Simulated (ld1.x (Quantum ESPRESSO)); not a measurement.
## Pseudopotential generation for nickel: RRKJ, BLYP, scalar-relativistic.

ld1.x (Quantum ESPRESSO) 7.5 was run on this input:

```
&input
   title='Ni', zed=28., rel=1, dft='BLYP', iswitch=3,
   config='[Ar] 3d8 4s1.75 4p0.25',
   nld=3, rlderiv=1.25, eminld=-10.0, emaxld=5.0, deld=0.04
 /
 &inputp
   pseudotype=2, tm=.false., rho0=0.02, lloc=0,
   nlcc=.false.,
   file_pseudopw='Ni.UPF', file_wfcaegen='ae.wfc', file_wfcncgen='nc.wfc', file_beta='beta', file_chi='chi'
 /
3
3P  2  1   6.00   0.00  0.75  0.75  0.0
3D  3  2   8.00   0.00  1.05  1.05  0.0
3S  1  0   2.00   0.00  1.15  1.15  0.0
 &test
   configts(1)='3s2 3p6 3d8 4s1.75 4p0.25'
 /
```

Command:

```bash
ld1.x < Ni.in > Ni.out
```

Resulting log (shortened: banner, matrices, multipoles, cross overlaps and the repeated all-electron block are left out):

```
Program LD1 v.7.5
     --------------------------- All-electron run ----------------------------

     Ni
     scalar relativistic calculation

     atomic number is 28.00
     dft =BLYP   lsd =0 sic =0 latt =0  beta=0.20 tr2=1.0E-14
     Exchange-correlation= BLYP
                           (   1   3   1   3   0   0   0)
     mesh =1195 r(mesh) =  98.77016 a.u. xmin = -7.00 dx = 0.01250
     1 Ry =  13.60569312 eV, c = 137.03599908

     n l     nl                  e(Ry)          e(Ha)          e(eV)
     1 0     1S 1( 2.00)      -603.8088      -301.9044     -8215.2369
     2 0     2S 1( 2.00)       -72.2102       -36.1051      -982.4695
     2 1     2P 1( 6.00)       -62.1470       -31.0735      -845.5525
     3 0     3S 1( 2.00)        -8.1815        -4.0908      -111.3153
     3 1     3P 1( 6.00)        -5.2723        -2.6362       -71.7336
     3 2     3D 1( 8.00)        -0.6843        -0.3421        -9.3100
     4 0     4S 1( 1.75)        -0.4379        -0.2189        -5.9578
     4 1     4P 1( 0.25)        -0.1063        -0.0531        -1.4457

     final scf error:  5.9E-15 reached in  25 iterations

     Etot =   -3041.696053 Ry,   -1520.848026 Ha,  -41384.383070 eV

     Ekin =    3084.103755 Ry,    1542.051878 Ha,   41961.369252 eV
     Encl =   -7298.609858 Ry,   -3649.304929 Ha,  -99302.645953 eV
     Eh   =    1299.934870 Ry,     649.967435 Ha,   17686.514921 eV
     Exc  =    -127.124820 Ry,     -63.562410 Ha,   -1729.621290 eV

     normalization and overlap integrals

     s(1S/1S) =  1.000000  <r> =   0.0541  <r2> =    0.0039  r(max) =   0.0353
     s(2S/2S) =  1.000000  <r> =   0.2450  <r2> =    0.0708  r(max) =   0.2055
     s(2P/2P) =  1.000000  <r> =   0.2153  <r2> =    0.0569  r(max) =   0.1641
     s(3S/3S) =  1.000000  <r> =   0.7401  <r2> =    0.6331  r(max) =   0.6410
     s(3P/3P) =  1.000000  <r> =   0.7785  <r2> =    0.7164  r(max) =   0.6491
     s(3D/3D) =  1.000000  <r> =   1.0095  <r2> =    1.3817  r(max) =   0.6252
     s(4S/4S) =  1.000000  <r> =   2.7782  <r2> =    9.0423  r(max) =   2.2096
     s(4P/4P) =  1.000000  <r> =   4.3574  <r2> =   23.3031  r(max) =   3.1355

     ------------------------ End of All-electron run ------------------------

     --------------------- Generating NC pseudopotential ---------------------

      Generating local pot.: lloc=0, matching radius rcloc =   1.1500

      Wfc   3P  rcut= 0.754  Estimated cut-off energy=      309.21 Ry
      This function has    0 nodes for 0 < r <    0.754

      Wfc   3D  rcut= 1.044  Estimated cut-off energy=      213.79 Ry
      This function has    0 nodes for 0 < r <    1.044

     ------------------- End of pseudopotential generation -------------------

     Computing logarithmic derivative in   1.25115
     Message from routine run_pseudo:
     Warning: convergence not achieved
     Computing logarithmic derivative in   1.25115
     Computing the partial wave expansion
       no projector for channel:   0
     R is outside the sphere for l=    1 j= 0.00
     R is outside the sphere for l=    2 j= 0.00

     ---------------------- Testing the pseudopotential ----------------------

     Ni
     scalar relativistic calculation

     atomic number is 28.00   valence charge is 18.00
     dft =BLYP   lsd =0 sic =0 latt =0  beta=0.20 tr2=1.0E-14
     mesh =1195 r(mesh) =  98.77016 xmin = -7.00 dx = 0.01250

     n l     nl             e AE (Ry)        e PS (Ry)    De AE-PS (Ry)
     1 0     3S   1( 2.00)       -8.18153       -8.18152       -0.00000
     2 1     3P   1( 6.00)       -5.27233       -5.27233        0.00001
     3 2     3D   1( 8.00)       -0.68427       -0.68428        0.00001
     2 0     4S   1( 1.75)       -0.43789       -0.49698        0.05909  !
     3 1     4P   1( 0.25)       -0.10626       -0.11206        0.00581  !

     eps = 5.2E-12  iter =201

     Etot =   -3041.696053 Ry,   -1520.848026 Ha,  -41384.383070 eV
     Etotps =  -339.544951 Ry,    -169.772475 Ha,   -4619.744403 eV

     Ekin =     187.101340 Ry,      93.550670 Ha,    2545.643415 eV
     Encl =    -718.871207 Ry,    -359.435604 Ha,   -9780.741040 eV
     Ehrt =     295.052100 Ry,     147.526050 Ha,    4014.388334 eV
     Ecxc =     -33.142498 Ry,     -16.571249 Ha,    -450.926656 eV
     Epseu=     -69.684686 Ry,     -34.842343 Ha,    -948.108455 eV

     ---------------------- End of pseudopotential test ----------------------
```

Generation and configuration tests took about 4 s on one core of a shared server CPU.

Transferability test of the new file with ld1.x, input:

```
&input
   title='Ni', zed=28., rel=1, dft='BLYP', iswitch=2,
   config='[Ar] 3d8 4s1.75 4p0.25'
 /
 &test
   file_pseudo='Ni.UPF', nconf=8,
   configts(1)='3s2 3p6 3d8 4s1.75 4p0.25',
   configts(2)='3s2 3p6 3d8 4s2 4p0',
   configts(3)='3s2 3p6 3d8 4s1 4p0',
   configts(4)='3s2 3p6 3d8 4s0 4p0',
   configts(5)='3s2 3p6 3d9 4s0 4p0',
   configts(6)='3s2 3p6 3d9 4s1 4p0',
   configts(7)='3s2 3p5 3d8 4s2 4p0',
   configts(8)='3s2 3p6 3d7 4s2 4p0'
 /
```

```bash
ld1.x < Ni.test.in > Ni.test.out
```

Pseudopotential blocks of its output, shortened (energy terms left out; the distinct warnings before each block abridged to one line each):

```
     Warning: convergence not achieved
     ---------------------- Testing the pseudopotential ----------------------

     n l     nl             e AE (Ry)        e PS (Ry)    De AE-PS (Ry)
     1 0     3S   1( 2.00)       -8.18153       -8.18152       -0.00000
     2 1     3P   1( 6.00)       -5.27233       -5.27233        0.00001
     3 2     3D   1( 8.00)       -0.68427       -0.68428        0.00001
     2 0     4S   1( 1.75)       -0.43789       -0.49698        0.05909  !
     3 1     4P   1( 0.25)       -0.10626       -0.11206        0.00581  !

     eps = 5.9E-12  iter =201

     Etot =   -3041.696053 Ry,   -1520.848026 Ha,  -41384.383071 eV
     Etotps =  -339.544951 Ry,    -169.772475 Ha,   -4619.744403 eV

     ---------------------- End of pseudopotential test ----------------------

          Warning: convergence not achieved
     ---------------------- Testing the pseudopotential ----------------------

     n l     nl             e AE (Ry)        e PS (Ry)    De AE-PS (Ry)
     1 0     3S   1( 2.00)       -8.14172       -8.13556       -0.00616  !
     2 1     3P   1( 6.00)       -5.23243       -5.22632       -0.00611  !
     3 2     3D   1( 8.00)       -0.64524       -0.63953       -0.00571  !
     2 0     4S   1( 2.00)       -0.41167       -0.46640        0.05473  !
     3 1     4P   1( 0.00)       -0.08778       -0.09125        0.00347

     eps = 5.5E-12  iter =201

     Etot =   -3041.777962 Ry,   -1520.888981 Ha,  -41385.497498 eV
     Etotps =  -339.639922 Ry,    -169.819961 Ha,   -4621.036551 eV
     dEtot_ae =      -0.081909 Ry
     dEtot_ps =      -0.094971 Ry,   Delta E=       0.013062 Ry

     ---------------------- End of pseudopotential test ----------------------

          Warning: convergence not achieved
     ---------------------- Testing the pseudopotential ----------------------

     n l     nl             e AE (Ry)        e PS (Ry)    De AE-PS (Ry)
     1 0     3S   1( 2.00)       -8.81574       -8.85100        0.03526  !
     2 1     3P   1( 6.00)       -5.90724       -5.94241        0.03516  !
     3 2     3D   1( 8.00)       -1.31459       -1.34839        0.03380  !
     2 0     4S   1( 1.00)       -0.97688       -1.06931        0.09243  !
     3 1     4P   1( 0.00)       -0.56436       -0.58939        0.02503  !

     eps = 3.0E-12  iter =201

     Etot =   -3041.090790 Ry,   -1520.545395 Ha,  -41376.148051 eV
     Etotps =  -338.879383 Ry,    -169.439692 Ha,   -4610.688895 eV
     dEtot_ae =       0.605263 Ry
     dEtot_ps =       0.665568 Ry,   Delta E=      -0.060305 Ry

     ---------------------- End of pseudopotential test ----------------------

          Warning: convergence not achieved
     ---------------------- Testing the pseudopotential ----------------------

     n l     nl             e AE (Ry)        e PS (Ry)    De AE-PS (Ry)
     1 0     3S   1( 2.00)       -9.59788       -9.68232        0.08444  !
     2 1     3P   1( 6.00)       -6.68977       -6.77346        0.08369  !
     3 2     3D   1( 8.00)       -2.08682       -2.16647        0.07965  !
     2 0     4S   1( 0.00)       -1.61313       -1.74875        0.13562  !
     3 1     4P   1( 0.00)       -1.12727       -1.18017        0.05289  !

     eps = 6.0E-12  iter =201

     Etot =   -3039.801014 Ry,   -1519.900507 Ha,  -41358.599753 eV
     Etotps =  -337.476102 Ry,    -168.738051 Ha,   -4591.596285 eV
     dEtot_ae =       1.895039 Ry
     dEtot_ps =       2.068849 Ry,   Delta E=      -0.173810 Ry

     ---------------------- End of pseudopotential test ----------------------

          Warning: convergence not achieved
     ---------------------- Testing the pseudopotential ----------------------

     n l     nl             e AE (Ry)        e PS (Ry)    De AE-PS (Ry)
     1 0     3S   1( 2.00)       -8.39487       -8.45778        0.06291  !
     2 1     3P   1( 6.00)       -5.49704       -5.55988        0.06284  !
     3 2     3D   1( 9.00)       -0.95714       -1.01713        0.05998  !
     2 0     4S   1( 0.00)       -0.86295       -0.95326        0.09032  !
     3 1     4P   1( 0.00)       -0.48912       -0.51939        0.03027  !

     eps = 1.5E-11  iter =201

     Etot =   -3041.300413 Ry,   -1520.650207 Ha,  -41379.000116 eV
     Etotps =  -339.046203 Ry,    -169.523102 Ha,   -4612.958593 eV
     dEtot_ae =       0.395640 Ry
     dEtot_ps =       0.498748 Ry,   Delta E=      -0.103108 Ry

     ---------------------- End of pseudopotential test ----------------------

          Warning: convergence not achieved
     ---------------------- Testing the pseudopotential ----------------------

     n l     nl             e AE (Ry)        e PS (Ry)    De AE-PS (Ry)
     1 0     3S   1( 2.00)       -7.77588       -7.79844        0.02256  !
     2 1     3P   1( 6.00)       -4.87592       -4.89837        0.02245  !
     3 2     3D   1( 9.00)       -0.33868       -0.36012        0.02145  !
     2 0     4S   1( 1.00)       -0.33227       -0.38574        0.05347  !
     3 1     4P   1( 0.00)       -0.05633       -0.06271        0.00638  !

     eps = 1.7E-11  iter =201

     Etot =   -3041.890692 Ry,   -1520.945346 Ha,  -41387.031270 eV
     Etotps =  -339.708154 Ry,    -169.854077 Ha,   -4621.964890 eV
     dEtot_ae =      -0.194639 Ry
     dEtot_ps =      -0.163203 Ry,   Delta E=      -0.031436 Ry

     ---------------------- End of pseudopotential test ----------------------

          Warning: convergence not achieved
     ---------------------- Testing the pseudopotential ----------------------

     n l     nl             e AE (Ry)        e PS (Ry)    De AE-PS (Ry)
     1 0     3S   1( 2.00)       -9.40095       -9.38446       -0.01649  !
     2 1     3P   1( 5.00)       -6.47770       -6.45726       -0.02043  !
     3 2     3D   1( 8.00)       -1.81480       -1.80097       -0.01383  !
     2 0     4S   1( 2.00)       -1.10909       -1.20608        0.09699  !
     3 1     4P   1( 0.00)       -0.64758       -0.66571        0.01813  !

     eps = 7.3E-12  iter =201

     Etot =   -3035.947616 Ry,   -1517.973808 Ha,  -41306.171598 eV
     Etotps =  -333.819747 Ry,    -166.909873 Ha,   -4541.849033 eV
     dEtot_ae =       5.748437 Ry
     dEtot_ps =       5.725204 Ry,   Delta E=       0.023233 Ry

     ---------------------- End of pseudopotential test ----------------------

          Warning: convergence not achieved
     ---------------------- Testing the pseudopotential ----------------------

     n l     nl             e AE (Ry)        e PS (Ry)    De AE-PS (Ry)
     1 0     3S   1( 2.00)       -9.32535       -9.31057       -0.01478  !
     2 1     3P   1( 6.00)       -6.40294       -6.38773       -0.01522  !
     3 2     3D   1( 7.00)       -1.75680       -1.74155       -0.01525  !
     2 0     4S   1( 2.00)       -1.10162       -1.19639        0.09477  !
     3 1     4P   1( 0.00)       -0.64402       -0.66226        0.01824  !

     eps = 1.6E-11  iter =201

     Etot =   -3040.600227 Ry,   -1520.300113 Ha,  -41369.473598 eV
     Etotps =  -338.471067 Ry,    -169.235533 Ha,   -4605.133465 eV
     dEtot_ae =       1.095826 Ry
     dEtot_ps =       1.073884 Ry,   Delta E=       0.021942 Ry

     ---------------------- End of pseudopotential test ----------------------
```
